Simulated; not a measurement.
One geometry of C3H7BOS, SMILES `C=COB(C)S`, several functionals.

```yaml
crystal:
  periodic: [false, false, false]
  atoms:
    - {symbol: C, position_ang: [-0.609591, -2.480661, -0.283695]}
    - {symbol: C, position_ang: [-0.068809, -1.298220, -0.042058]}
    - {symbol: O, position_ang: [-0.731074, -0.142881, -0.312615]}
    - {symbol: B, position_ang: [-0.211785, 1.100983, -0.079035]}
    - {symbol: C, position_ang: [1.209223, 1.361953, 0.528949]}
    - {symbol: S, position_ang: [-1.257552, 2.511960, -0.509422]}
    - {symbol: H, position_ang: [-1.601740, -2.571658, -0.707403]}
    - {symbol: H, position_ang: [-0.053957, -3.379305, -0.055809]}
    - {symbol: H, position_ang: [0.924695, -1.186158, 0.381705]}
    - {symbol: H, position_ang: [1.992094, 0.920690, -0.097089]}
    - {symbol: H, position_ang: [1.428321, 2.425171, 0.632605]}
    - {symbol: H, position_ang: [1.303357, 0.904958, 1.519796]}
    - {symbol: H, position_ang: [-2.302681, 1.798466, -0.961130]}
basis:
  gaussian: {orbitals: def2-TZVPP}
hamiltonian: {xc: pbe0, dispersion: d4}
output: {orbitals: {seedname: orbitals}}
```

```sh
$ dft run in.yaml --threads 4 --pin off --events-out ev --progress --plain --max-ram 10444MiB
```

It prints (some lines left out):

```
Functional definition: PBE0
1588 factors; their error is unknown
mean field evaluation 1: about -16767.2043 eV, gradient 6.8e1 eV
mean field evaluation 2: about -16763.9837 eV, gradient 7.6e1 eV
mean field evaluation 4: about -16777.2506 eV, gradient 4.9e0 eV
mean field evaluation 8: about -16777.2943 eV, gradient 1.8e-1 eV
mean field evaluation 16: about -16777.3049 eV, gradient 4.2e-4 eV
mean field -16777.30488974 eV, -616.5545826323 hartree, gradient 5.9e-5 eV, S^2 0.000000; 0 other end points of the search recorded, 0 dependent functions left out
reference -16777.30492317 eV, -616.5545838609 hartree; 27, 27 occupied and 268, 268 virtual orbitals, 1588 factors
Total energy: -16777.54092887 eV, -616.5632569103 hartree
```

Run time 3 s (4 threads of an Intel Xeon Platinum 8375C on a shared host); peak host memory 0.84 GiB.

The same input with `hamiltonian: {xc: {name: wB97X-V}}` (abridged; 7 s):

```
Functional definition: wB97X-V
mean field evaluation 16: about -16784.7968 eV, gradient 1.1e-4 eV
mean field -16784.79682969 eV, -616.8299063470 hartree, gradient 3.8e-5 eV, S^2 0.000000
Total energy: -16784.79682746 eV, -616.8299062652 hartree
```
